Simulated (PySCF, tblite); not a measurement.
Compound: C5H11B3F2.
Atom-mapped SMILES: `[BH2:1]/[C:2](=[CH:3]/[CH3:4])[CH2:5][BH:6][CH2:7][B:8]([F:9])[F:10]` (hydrogens: H11, H12 on B1; H13 on C3; H14, H15, H16 on C4; H17, H18 on C5; H19 on B6; H20, H21 on C7)

Cartesian coordinates in Å at the GFN2-xTB level; atoms count from 1:
```xyz
21
C5H11B3F2 angstrom
B     -0.3363    2.2061    0.6807
C     -0.5646    0.9583   -0.1936
C     -1.5718    0.1049    0.0825
C     -1.8752   -1.1550   -0.6550
C      0.3705    0.6335   -1.3395
B      1.4669   -0.4368   -0.9711
C      1.9516   -0.5294    0.5308
B      0.8010   -0.8661    1.5509
F      0.4985   -0.1169    2.5976
F      0.1434   -2.0155    1.5312
H     -1.1077    2.4894    1.5116
H      0.6004    2.8876    0.5077
H     -2.2467    0.3457    0.8926
H     -2.4258   -1.8469   -0.0231
H     -0.9621   -1.6396   -0.9964
H     -2.4895   -0.9334   -1.5305
H      0.9055    1.5469   -1.6167
H     -0.2033    0.3490   -2.2244
H      1.9297   -1.1291   -1.7956
H      2.3651    0.4382    0.8197
H      2.7414   -1.2740    0.6403
```

Jobs on this species (21 atoms, 74 electrons) with PySCF (density fitting) and tblite. Hardware of each: one thread of an Arm Neoverse V2, no GPU, shared host. The host was shared with other jobs, so the times are rough.

```csv
level and settings,work,basis functions,SCF cycles,wall time
PBE0/pcSseg-1,"shieldings, charges and field gradients, density and orbital grids written",225,?,?
GFN2-xTB,Hessian by finite differences,–,–,–
GFN2-xTB,L-BFGS relaxation,–,–,–
```

Fill in the missing figures.

- PBE0/pcSseg-1; shieldings, charges and field gradients, density and orbital grids written: 46 s, 14 SCF cycles
